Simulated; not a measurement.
Neutral darmstadtium, 110 electrons, occupied as [Rn] 5f14 6d9 7s1 (a chosen configuration; the ground configuration is not known). Calculated with a radial shooting solver on a logarithmic mesh with Libxc functionals: Dirac Kohn-Sham, HCTH/407, spin-unpolarised, spherical densities, finite nucleus; open shells fill j = l - 1/2 first; Fermi nuclear charge, rms radius 6.05 fm (estimated from 0.836 A^(1/3) + 0.57 fm).

Spin-orbit splittings of the eigenvalues, e(l+1/2) - e(l-1/2), with zeta = 2 splitting/(2l+1) and mean radii in bohr:

| shell | occ. | splitting (eV) | zeta (eV) | <r> j=l-1/2 | <r> j=l+1/2 |
|---|---|---|---|---|---|
| 2p | 6 | 9781 | 6521 | 0.03253 | 0.04555 |
| 3p | 6 | 2355 | 1570 | 0.1021 | 0.1253 |
| 3d | 10 | 412.6 | 165.0 | 0.1068 | 0.1132 |
| 4p | 6 | 666.6 | 444.4 | 0.2322 | 0.2749 |
| 4d | 10 | 110.0 | 43.99 | 0.2664 | 0.2779 |
| 4f | 14 | 32.15 | 9.185 | 0.2573 | 0.2627 |
| 5p | 6 | 188.1 | 125.4 | 0.4785 | 0.5634 |
| 5d | 10 | 26.97 | 10.79 | 0.5986 | 0.6247 |
| 5f | 14 | 5.413 | 1.547 | 0.7419 | 0.7604 |
| 6p | 6 | 36.81 | 24.54 | 1.049 | 1.295 |
| 6d | 9 | 2.458 | 0.9831 | 1.825 | 2.020 |

The calculation behind this needed 0.31 s on one thread (processor not recorded).
